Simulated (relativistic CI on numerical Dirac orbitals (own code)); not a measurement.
**Electric-dipole transitions in Lv¹⁰²⁺**

Calculated at this level of theory: Dirac-Coulomb-Breit CI, separate exchange-only KLI orbitals for each configuration, QED by a radiative potential, unscaled Slater integrals (own radial code, finite nucleus).

Configurations in the expansion (outside the closed core [Ne]): 3s2.3p2, 3s2.3p.3d, 3s.3p3, 3s2.3d2, 3p4, 3s.3p2.3d, 3p2.3d2, 3s.3p.3d2, 3p3.3d, 3s2.3d.4s, 3s2.3p.4s, 3s2.3d.4p, 3s2.3p.4p, 3s.3p.3d.4s, 3s2.3p.4d, 3s2.3p.4f. Levels of other configurations are missing.

| λ vac (Å) | Lower | Upper | A (s⁻¹) | E lower (eV) | E upper (eV) |
| --- | --- | --- | --- | --- | --- |
| 1.4805 | 3s2.3p2 3P_1 [2] | 3s2.3p.4d 3P°_2 [142] | 7.24e+14 | 3673.5 | 12047.9 |
| 1.4827 | 3s2.3p2 1D_2 [3] | 3s2.3p.4d 3F°_3 [143] | 7.99e+14 | 3686.1 | 12048.1 |
| 1.5339 | 3s2.3p.3d 3F°_2 [6] | 3s2.3p.4f 3G_3 [148] | 1.68e+15 | 4059.0 | 12142.2 |
| 1.5506 | 3s2.3p.3d 3D°_1 [7] | 3s2.3p.4f 3F_2 [150] | 1.14e+15 | 4159.0 | 12155.0 |
| 1.6469 | 3s2.3p.3d 3P°_2 [10] | 3s2.3p.4f 3D_3 [161] | 1.60e+15 | 4735.5 | 12264.0 |
| 1.6475 | 3s2.3p.3d 3F°_3 [11] | 3s2.3p.4f 3G_4 [162] | 1.69e+15 | 4741.1 | 12266.5 |
| 1.9660 | 3s2.3p2 1D_2 [3] | 3s2.3p.4s 3P°_1 [118] | 4.94e+14 | 3686.1 | 9992.6 |
| 2.9486 | 3s2.3p.3d 3F°_2 [6] | 3s2.3d2 3F_2 [42] | 2.18e+14 | 4059.0 | 8263.9 |
| 2.9772 | 3s2.3p.3d 3P°_2 [10] | 3s2.3d2 3P_1 [79] | 4.14e+14 | 4735.5 | 8899.9 |
| 2.9784 | 3s.3p2.3d 3D_1 [8] | 3s.3p.3d2 3D°_1 [56] | 3.74e+14 | 4403.9 | 8566.6 |
| 2.9811 | 3s2.3p2 3P_0 [1] | 3s2.3p.3d 3D°_1 [7] | 5.09e+14 | 0.0 | 4159.0 |
| 2.9813 | 3s.3p2.3d 3D_2 [13] | 3s.3p.3d2 3D°_1 [99] | 4.55e+14 | 5100.2 | 9258.9 |
| 2.9826 | 3s2.3p2 3P_1 [2] | 3s2.3p.3d 3D°_2 [25] | 1.47e+14 | 3673.5 | 7830.5 |
| 2.9832 | 3s.3p2.3d 3D_2 [9] | 3s.3p.3d2 3D°_2 [57] | 4.49e+14 | 4418.8 | 8574.9 |
| 2.9832 | 3s2.3p2 3P_1 [2] | 3s2.3p.3d 3P°_1 [23] | 4.28e+14 | 3673.5 | 7829.6 |
| 2.9841 | 3s2.3p.3d 3P°_2 [10] | 3s2.3d2 3P_2 [77] | 3.31e+14 | 4735.5 | 8890.3 |
| 2.9855 | 3s2.3p.3d 3D°_1 [7] | 3s2.3d2 3P_0 [43] | 8.44e+14 | 4159.0 | 8311.9 |
| 2.9884 | 3s.3p3 1P°_1 [5] | 3s.3p2.3d 3D_1 [40] | 4.93e+14 | 4046.1 | 8194.8 |
| 2.9895 | 3s.3p2.3d 3G_4 [31] | 3s.3p.3d2 3F°_4 [158] | 2.74e+14 | 8078.3 | 12225.6 |
| 2.9902 | 3s2.3p.3d 3F°_3 [11] | 3s2.3d2 1G_4 [76] | 3.67e+14 | 4741.1 | 8887.5 |
| 2.9917 | 3s2.3p2 1D_2 [3] | 3s2.3p.3d 3D°_2 [25] | 4.07e+14 | 3686.1 | 7830.5 |
| 2.9926 | 3s.3p2.3d 3D_3 [12] | 3s.3p.3d2 3F°_4 [96] | 3.94e+14 | 5071.0 | 9214.0 |
| 2.9942 | 3s.3p3 1P°_1 [5] | 3s.3p2.3d 3F_2 [39] | 1.39e+14 | 4046.1 | 8186.9 |
| 2.9942 | 3s.3p3 3P°_2 [4] | 3s.3p2.3d 3D_2 [38] | 3.10e+14 | 4006.6 | 8147.4 |
| 2.9957 | 3s2.3p.3d 3P°_2 [10] | 3s2.3d2 3F_3 [75] | 1.52e+14 | 4735.5 | 8874.2 |
| 2.9970 | 3s.3p2.3d 3D_2 [13] | 3s.3p.3d2 3G°_3 [98] | 3.10e+14 | 5100.2 | 9237.2 |
| 2.9978 | 3s.3p2.3d 3D_2 [13] | 3s.3p.3d2 3D°_2 [97] | 3.23e+14 | 5100.2 | 9236.1 |
| 2.9998 | 3s2.3p.3d 3F°_3 [11] | 3s2.3d2 3F_3 [75] | 2.84e+14 | 4741.1 | 8874.2 |
| 3.0019 | 3s.3p2.3d 3D_3 [12] | 3s.3p.3d2 5D°_3 [94] | 3.02e+14 | 5071.0 | 9201.2 |
| 3.0029 | 3s.3p3 3P°_2 [4] | 3s.3p2.3d 3D_3 [36] | 1.28e+14 | 4006.6 | 8135.4 |
| 3.0078 | 3s2.3p2 1D_2 [3] | 3s2.3p.3d 3F°_3 [22] | 2.23e+14 | 3686.1 | 7808.2 |
| 3.0139 | 3s.3p3 3P°_2 [4] | 3s.3p2.3d 1F_3 [34] | 1.12e+14 | 4006.6 | 8120.4 |
| 3.0204 | 3s2.3p.3d 3D°_1 [7] | 3s2.3d2 3F_2 [42] | 5.55e+14 | 4159.0 | 8263.9 |
| 3.0333 | 3s2.3p.3d 3F°_4 [44] | 3s.3p2.3d 3F_4 [175] | 3.12e+14 | 8403.8 | 12491.2 |
| 3.0380 | 3s2.3p.3d 3F°_3 [11] | 3s.3p2.3d 3D_2 [73] | 2.15e+14 | 4741.1 | 8822.2 |
| 3.0398 | 3s2.3p.3d 3D°_2 [25] | 3s.3p2.3d 3F_2 [141] | 4.63e+14 | 7830.5 | 11909.2 |
| 3.0410 | 3s.3p2.3d 3D_2 [9] | 3p3.3d 3F°_3 [53] | 2.64e+14 | 4418.8 | 8495.9 |
| 3.0410 | 3s2.3p2 1D_2 [3] | 3s.3p3 3P°_1 [21] | 2.68e+14 | 3686.1 | 7763.2 |
| 3.0415 | 3s2.3p.3d 3F°_2 [6] | 3s.3p2.3d 3D_3 [36] | 1.31e+14 | 4059.0 | 8135.4 |
| 3.0462 | 3s2.3p.3d 3F°_3 [22] | 3s.3p2.3d 3F_3 [137] | 3.55e+14 | 7808.2 | 11878.3 |
| 3.0527 | 3s2.3p.3d 3F°_2 [6] | 3s.3p2.3d 1F_3 [34] | 1.58e+14 | 4059.0 | 8120.4 |
| 3.0647 | 3s2.3p2 1D_2 [3] | 3s.3p3 1D°_2 [19] | 1.09e+14 | 3686.1 | 7731.7 |
| 3.0702 | 3s2.3d2 3F_2 [42] | 3s.3p.3d2 3G°_3 [166] | 6.00e+14 | 8263.9 | 12302.2 |
| 3.0703 | 3s2.3p2 3P_2 [14] | 3s.3p3 3P°_2 [124] | 2.26e+14 | 7381.7 | 11419.8 |
| 3.0722 | 3s2.3p.3d 3P°_2 [10] | 3s.3p2.3d 3D_3 [66] | 1.42e+14 | 4735.5 | 8771.2 |

Terms are leading LS components. Brackets give the number of a level in order of energy, since labels repeat. The list gives strong lines, with weight on those to low levels, without lines whose two gauges differ by over a factor of 2.5, among the lowest 200 of 436 levels, so that lines to higher ones, which can be the strongest, are missing. Levels whose partners in the same complex of configurations lie outside the list can be far off, and so can their lines. Rates are taken at the computed energies, electric ones in the length gauge.

At this charge energies of transitions that change n are usually good to better than 1 %, and those within a shell (Δn = 0) to a few per cent.

From the table, what is the radiative lifetime of 3s2.3d2 3F_2?

The listed rates from this level add up to about 7.73e+14 s⁻¹, 99 % of its decay; with all channels τ = 1.29e-15 s.

LS names give the leading component of a level, which can be under half, so a name can repeat, a term be missing and a line seem to break the LS rules.

Timing: the calculation behind this needed 0.52 s (wall time) on one thread (processor not recorded).
